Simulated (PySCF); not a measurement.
**A series of related compounds**

GIAO PBE0/pcSseg-1 with x2c-TZVPall-2c (s decontracted) on the heavy atoms, X2C, PBE0-D3(BJ)/def2-SVP geometries, gas phase, PySCF. M is the heaviest atom of each compound, L the lightest kind of atom bonded to it; the spin change is spin–orbit less spin-free X2C; one conformer each, equivalent atoms averaged; a dash stands where the basis or a missing run makes a value unusable.

Known, with spin–orbit coupling:
```tsv
compound	M	σ(M), ppm	L	σ(L), ppm	spin change at L, ppm	size of Vzz(M), au	ρ(M) less the first compound's, bohr⁻³
Au(NCMe)(vinyl)	Au	11669	C	38.7	+8.1	5.86	–
```

Q: Fill in the table for: Au(NCMe)Me; Au(NCMe)(CN); Au(NCMe)(SiH3).

A: 
| compound | M | σ(M), ppm | L | σ(L), ppm | spin change at L, ppm | size of Vzz(M), au | ρ(M) less the first compound's, bohr⁻³ |
| --- | --- | --- | --- | --- | --- | --- | --- |
| Au(NCMe)Me | Au | 11321 | C | 203.0 | +7.4 | 5.79 | -2.1 |
| Au(NCMe)(CN) | Au | 12077 | C | 57.0 | +2.9 | 6.68 | -16.2 |
| Au(NCMe)(SiH3) | Au | 11820 | N | -18.4 | -40.2 | 4.70 | -4.9 |

Timing: 8 timed runs behind this (inputs of 9 to 12 atoms) needed 59 s to 6.5 min of wall time each (median 2.8 min), on one thread of Arm Neoverse V1 or Arm Neoverse V2. The hosts were shared with other jobs, which can slow a run.
